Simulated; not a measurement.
Reaction (hydrogenolysis of a Zn–Ga bond): `[F][GaH][ZnH]` + H₂ → `[ZnH2]` + `[F][GaH2]`

Computed with an electronic-structure code on PBE0-D4/def2-TZVP structures; ΔE is electronic, products minus reactants. CCSD(T)/CBS adds triple-zeta CCSD(T) − MP2 to the extrapolated MP2 energy (def2 sets, frozen cores). This one scheme is used for every species. For Ga outer-core shells are correlated without core-valence functions, which leaves a few kJ/mol of doubt a bond. Scalar relativity is left out up to krypton.

`[F][GaH][ZnH]`:

Cartesian coordinates in Å:
```
F -0.614 1.867 -0.996
Ga 0.416 0.451 -0.702
Zn -0.440 -0.946 1.119
H 1.635 0.454 -1.701
H -0.997 -1.826 2.280
```

H₂:

Cartesian coordinates in Å:
```
H 0.335 -0.086 -0.140
H -0.335 0.086 0.140
```

`[ZnH2]`:

Z-matrix (Å, degrees):
```
Zn
H 1 1.544
H 1 1.544 2 180.0
```

`[F][GaH2]`:

Cartesian coordinates in Å:
```
F -0.305 0.460 -1.537
Ga 0.024 -0.035 0.118
H 1.025 0.892 0.865
H -0.743 -1.317 0.554
```

| species | CCSD(T)/CBS(def2) energy (Eh) |
| --- | --- |
| `[F][GaH][ZnH]` | -3803.33961 |
| H₂ | -1.17544 |
| `[ZnH2]` | -1779.54550 |
| `[F][GaH2]` | -2024.95631 |

Task: Work out ΔE.

Result: ΔE = (-1779.54550) + (-2024.95631) − (-3803.33961) − (-1.17544) = 0.01324 Eh = +0.36 eV.

Task: What do rigid-rotor, harmonic-oscillator terms from PBE0-D4/def2-TZVP frequencies (298.15 K, 1 bar) make of the CCSD(T)/CBS value? (Best estimate.)

Result: The calculation gave: ΔZPE = +0.05 eV, ΔH = +0.36 eV, ΔS = 3 J/(mol·K), ΔG = +0.35 eV.

Largest T1 diagnostic among the species: 0.016.

In def2-TZVPP, CCSD(T) changes the Hartree–Fock value by +0.12 eV (the triples alone add +0.03 eV) and MP2 by +0.13 eV. At CCSD(T), def2-SVP lies −0.06 eV from the extrapolated value and def2-TZVPP −0.10 eV.

Wall times of runs on species here (2 to 5 atoms): CCSD(T)/def2-SVP single point (2 runs), 0.1 to 2.3 s each; PBE0-D4/def2-TZVPP single point (4 runs), 0.05 to 2.8 s each; CCSD(T)/def2-TZVPP single point (2 runs), 0.1 to 6.5 s each; PBE0-D4/def2-TZVP relaxation (4 runs), 0.15 to 17 s each; PBE0-D4/def2-TZVP vibrational analysis (4 runs), 0.15 to 61 s each. They ran on 2 threads of Arm Neoverse V2 (where recorded). Some hosts were shared, and the program was a development build.
